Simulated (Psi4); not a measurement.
CH4AlO, charge +1, singlet, geometry from GFN2-xTB (such geometries of metal compounds can be far from the true shape).

Input for Psi4:
```
memory 2 GB

molecule mol {
1 1
Al    0.013786   -0.087715    0.059414
C    -0.239647    1.524787   -1.032807
H    -0.976327    2.176848   -0.546407
H    -0.600858    1.232866   -2.027178
H     0.718912    2.051165   -1.125314
O     0.221460   -1.409067    0.954425
H     0.345260   -2.196763    1.487967
}

set {
  basis 6-311g**
  reference rks
  scf_type pk
  puream true
  d_convergence 1e-8
  dft_radial_points 99
  dft_spherical_points 590
}

energy('blyp')
print_variables()
```

Task: What is the computed nuclear repulsion energy (BLYP/6-311G** run with Psi4)?

Result: 91.2240 Eh

Task: Estimate the total energy that BLYP/6-311G** returns for this input.

Result: -357.9512 Eh
